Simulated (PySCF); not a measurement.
Ga(H)2(Cl)(OH2) (ClGaH₄O), SMILES O.[GaH2][Cl] (of its parts, which are bonded in the computed structure), neutral, multiplicity 1.

Geometry: ωB97X-D3(BJ)/def2-SVP.

These are C-PCM-PBE0/def2-SVP in PySCF values and carry that method's errors.

The values are the electrostatic part of the solvation free energy, E(continuum) − E(gas) at the gas-phase geometry, in a cavity of scaled van der Waals radii (PySCF's table); cavitation and dispersion terms are not included. A continuum can't describe solvent molecules that bind to the metal. In vacuum the orbital gap is 7.62 eV. The dipole moment in vacuum is 3.82 D.

| solvent | ε | ΔG(elec) (kcal/mol) | dipole (D) | gap (eV) |
|---|---|---|---|---|
| water | 78.36 | -9.9 | 4.65 | 8.19 |
| benzene | 2.27 | -5.3 | 4.25 | 7.98 |
| diethylether | 4.24 | ? | ? | ? |

Problem. Complete the blanks. (Estimate from the structure and the level; the computed values follow.)

Solution. 
- diethylether, ΔG(elec) (kcal/mol): -7.5
- diethylether, dipole (D): 4.43
- diethylether, gap (eV): 8.09
